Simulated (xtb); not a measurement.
C₆H₁₅Ge, doublet, at a GFN2-xTB geometry. Base run: GFN1-xTB run with xtb 6.7.1.

Here is a job for xtb.
```
$ xtb mol.xyz --gfn 1 --chrg 0 --uhf 1 --json

# file mol.xyz
22

C     -1.57145872    -2.22150581     0.50969305
C     -0.91245259    -1.81003440    -0.79572773
Ge     0.12284013    -0.04244397    -0.62153642
C     -1.27114751     1.29773669     0.07701204
C     -0.71820881     2.68061609     0.36771047
C      1.39590716    -0.35918176     0.96575665
C      2.63117550     0.52419284     0.98083164
H     -2.06971566    -3.18549676     0.39762252
H     -0.83442010    -2.31321421     1.30514925
H     -2.31784538    -1.49110771     0.81428645
H     -0.21367059    -2.58178824    -1.12011506
H     -1.66357524    -1.70263136    -1.57837238
H     -2.08559551     1.36184177    -0.64482459
H     -1.66887252     0.85558435     0.99195532
H      0.07903594     2.62772987     1.10646475
H     -1.49685001     3.33713303     0.75788393
H     -0.31609015     3.13257028    -0.53717094
H      0.80258919    -0.18947991     1.86580780
H      1.69259015    -1.40829896     0.94840887
H      2.35619036     1.57694453     0.98932034
H      3.24136662     0.34191919     0.09825833
H      3.24108864     0.32555962     1.86283402
```

Variants of this job, named by their change:

```tsv
change	ΔE vs base (eV)	SCF cycles	dipole (D)	outcome
base	0.00	12	0.81	converged
charge = 1; multiplicity = 3	13.70	15	-	converged
charge = -1; multiplicity = 1	-	-	-	not converged
charge = 0; multiplicity = 4	6.72	16	3.62	converged
charge = 1; multiplicity = 1	12.04	11	-	converged
charge = 0; multiplicity = 6	14.02	17	2.95	converged
charge = 2; multiplicity = 2	30.49	17	-	converged
```

All states are at the same geometry, so the differences are vertical. In GFN-xTB differences between charges lack an empirical shift and aren't ionisation energies, and spin states lack spin polarisation.
